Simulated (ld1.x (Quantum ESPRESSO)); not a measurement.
**Configuration tests for Cf (Z = 98) (PAW)**

Cf, PAW, made with ld1.x (Quantum ESPRESSO) 7.5 (PBE, fully relativistic). Core [Xe] 4f14 5d10, reference 5f10 6s2 6p6 6d0 7s2 7p0. Waves: 6s (bound): rcut 2.00, rcutus 2.10 bohr; 7s (bound): rcut 2.00, rcutus 2.10 bohr; 6p (bound): rcut 2.40, rcutus 3.10 bohr; 7p (bound, empty): rcut 2.40, rcutus 3.10 bohr; 6d (bound, empty): rcut 3.90, rcutus 4.60 bohr; 6d channel at 1.9 Ry: rcut 3.90, rcutus 4.60 bohr; 5f (bound): rcut 0.95, rcutus 1.10 bohr; 5f channel at 0.4 Ry: rcut 0.95, rcutus 1.10 bohr. Local part: all-electron potential smoothed inside 1.30 bohr (lloc = -1). Core correction: Bessel-smoothed model core, default radius (core density twice the valence density). Augmentation charge: PSQ, inside the norm-conserving radii.

Open shells are filled in proportion to 2j + 1 (rel_dist='average').

Energies are relative to the spin-unpolarised reference configuration 5f10 6s2 6p6 6d0 7s2 7p0; without spin polarisation the order of configurations can differ from experiment. Not all tests gave a result: test run stopped at test 4 of 7 (negative rho). The frozen-core shift is the all-electron ΔE with the core orbitals held at their reference shape minus the fully relaxed ΔE.

| valence configuration | charge | ΔE all-electron (eV) | error AE − PS (meV) | frozen-core shift (meV) |
| --- | --- | --- | --- | --- |
| 5f10 6s2 6p6 6d0 7s1 7p0 | +1 | 6.616 | +0.3 | +0.1 |
| 5f10 6s2 6p6 6d0 7s0 7p0 | +2 | 18.959 | -3.7 | +0.4 |
| 5f9 6s2 6p6 6d0 7s0 7p0 | +3 | 44.147 | -423 | +21 |

Levels in the configuration 5f9 6s2 6p6 6d0 7s0 7p0:

| level | all-electron (eV) | pseudo (eV) |
| --- | --- | --- |
| 5f j=5/2 | -33.538 | -34.389 |
| 5f j=7/2 | -31.799 | -32.627 |
| 6s j=1/2 | -84.324 | -84.954 |
| 6p j=1/2 | -61.982 | -62.502 |
| 6p j=3/2 | -48.100 | -48.416 |

These tests converged, but a pseudo level misses the all-electron one widely, so the file describes the atom poorly there or has found another state: 5f9 6s2 6p6 6d0 7s0 7p0: empty 6d by 2.6 eV (a node warning on the way).

The ghost test of this file was not conclusive.

Time and hardware: the calculation behind this needed 9.1 s of wall time on one thread (processor not recorded).
